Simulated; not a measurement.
Pu+, 93 electrons, occupied as [Hg] 5f7 6p5 7s1 (not the ground configuration).

All-electron calculation, Dirac Kohn-Sham, LDA (Slater exchange, Perdew-Wang correlation), spin-unpolarised, spherical densities, finite nucleus; open shells fill j = l - 1/2 first; Fermi nuclear charge, rms radius 5.8948 fm. Program: a radial shooting solver on a logarithmic mesh with Libxc functionals.

Energy parts (eV):
| part | energy |
|---|---|
| total | -806930.95 |
| kinetic | 997938.61 |
| electron-nucleus | -2091769.02 |
| Hartree | 300050.83 |
| exchange-correlation | -13151.36 |

Orbitals (lengths in bohr, moments of r in powers of bohr; r(max) is where P^2 peaks):
1s1/2: occ. 2; eigenvalue (eV) -121784.9; <r^2> 0.0002469; r(max) 0.007824; <r^4> 1.754e-07; small-component weight 1.34e-01
2s1/2: occ. 2; eigenvalue (eV) -22937.12; <r^2> 0.003622; r(max) 0.04703; <r^4> 0.00002352; small-component weight 3.17e-02
2p1/2: occ. 2; eigenvalue (eV) -22167.69; <r^2> 0.002479; r(max) 0.03332; <r^4> 0.00001332; small-component weight 3.19e-02
2p3/2: occ. 4; eigenvalue (eV) -17911.20; <r^2> 0.003640; r(max) 0.04252; <r^4> 0.00002607; small-component weight 2.67e-02
3s1/2: occ. 2; eigenvalue (eV) -5831.409; <r^2> 0.02344; r(max) 0.1328; <r^4> 0.0008356; small-component weight 1.09e-02
3p1/2: occ. 2; eigenvalue (eV) -5473.893; <r^2> 0.02098; r(max) 0.1227; <r^4> 0.0007037; small-component weight 1.09e-02
3p3/2: occ. 4; eigenvalue (eV) -4487.779; <r^2> 0.02707; r(max) 0.1409; <r^4> 0.001147; small-component weight 9.36e-03
3d3/2: occ. 4; eigenvalue (eV) -3913.095; <r^2> 0.02025; r(max) 0.1081; <r^4> 0.0007216; small-component weight 9.25e-03
3d5/2: occ. 6; eigenvalue (eV) -3715.186; <r^2> 0.02186; r(max) 0.1129; <r^4> 0.0008290; small-component weight 8.88e-03
4s1/2: occ. 2; eigenvalue (eV) -1504.862; <r^2> 0.1082; r(max) 0.2953; <r^4> 0.01679; small-component weight 3.99e-03
4p1/2: occ. 2; eigenvalue (eV) -1341.449; <r^2> 0.1075; r(max) 0.2907; <r^4> 0.01695; small-component weight 3.90e-03
4p3/2: occ. 4; eigenvalue (eV) -1081.315; <r^2> 0.1346; r(max) 0.3260; <r^4> 0.02639; small-component weight 3.31e-03
4d3/2: occ. 4; eigenvalue (eV) -818.8741; <r^2> 0.1332; r(max) 0.3133; <r^4> 0.02732; small-component weight 3.10e-03
4d5/2: occ. 6; eigenvalue (eV) -771.3263; <r^2> 0.1417; r(max) 0.3234; <r^4> 0.03083; small-component weight 2.96e-03
4f5/2: occ. 6; eigenvalue (eV) -425.6401; <r^2> 0.1336; r(max) 0.2732; <r^4> 0.03163; small-component weight 2.62e-03
4f7/2: occ. 8; eigenvalue (eV) -413.0165; <r^2> 0.1377; r(max) 0.2776; <r^4> 0.03352; small-component weight 2.56e-03
5s1/2: occ. 2; eigenvalue (eV) -339.0524; <r^2> 0.4585; r(max) 0.6095; <r^4> 0.2948; small-component weight 1.32e-03
5p1/2: occ. 2; eigenvalue (eV) -274.2047; <r^2> 0.4953; r(max) 0.6253; <r^4> 0.3504; small-component weight 1.22e-03
5p3/2: occ. 4; eigenvalue (eV) -210.7243; <r^2> 0.6224; r(max) 0.6982; <r^4> 0.5545; small-component weight 1.01e-03
5d3/2: occ. 4; eigenvalue (eV) -115.3579; <r^2> 0.7838; r(max) 0.7509; <r^4> 0.9316; small-component weight 8.07e-04
5d5/2: occ. 6; eigenvalue (eV) -105.9671; <r^2> 0.8393; r(max) 0.7749; <r^4> 1.071; small-component weight 7.60e-04
6s1/2: occ. 2; eigenvalue (eV) -54.3259; <r^2> 2.282; r(max) 1.300; <r^4> 7.536; small-component weight 3.09e-04
6p1/2: occ. 2; eigenvalue (eV) -35.8071; <r^2> 2.899; r(max) 1.420; <r^4> 12.64; small-component weight 2.44e-04
6p3/2: occ. 3; eigenvalue (eV) -26.0852; <r^2> 3.933; r(max) 1.631; <r^4> 23.60; small-component weight 1.79e-04
7s1/2: occ. 1; eigenvalue (eV) -9.2412; <r^2> 15.70; r(max) 3.308; <r^4> 363.1; small-component weight 4.34e-05
5f5/2: occ. 6; eigenvalue (eV) -7.7576; <r^2> 2.695; r(max) 0.9951; <r^4> 19.49; small-component weight 3.19e-04
5f7/2: occ. 1; eigenvalue (eV) -6.7993; <r^2> 3.004; r(max) 1.018; <r^4> 25.45; small-component weight 2.99e-04

The highest occupied level is 5f7/2 at -6.799 eV. The density falls to 0.001 e/bohr^3 at r = 4.63 bohr.

Cost: the calculation behind this took 0.19 s of wall time on one thread (processor not recorded).
